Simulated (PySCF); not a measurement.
# Finite-field polarisability of Ag⁻ (silver, charge -1)

[Kr] 4d10 5s2, closed-shell 1S. All numbers are calculated (PySCF 2.14, a scalar-relativistic core potential, in aug-cc-pVDZ-PP with ECP28MDF (5s5p4d2f, 54 functions)). Frozen: 4s2 4p6. Energy changes in a uniform field (μhartree):

```
axis   F (au)        HF       MP2      CCSD   CCSD(T)
   x  0.00071  -100.043   -41.658   -61.958   -56.031
   x  0.00142  -399.654  -167.121  -247.912  -224.347
```

(1) Derive α along x at CCSD(T) from the two fields.

(2) And the mean polarisability at each level?

The polarisability of an anion needs two sets of diffuse s and p functions; this basis lacks them, so these values show the method and not the converged property.

A double-zeta set is small for polarisabilities.

Answers

(1) With ΔE = −αF²/2 − γF⁴/24, α = −(16 ΔE(F) − ΔE(2F))/(6F²) = 222.2 bohr³.

(2) HF 397.1, MP2 165.1, CCSD 245.8, CCSD(T) 222.2 bohr³.
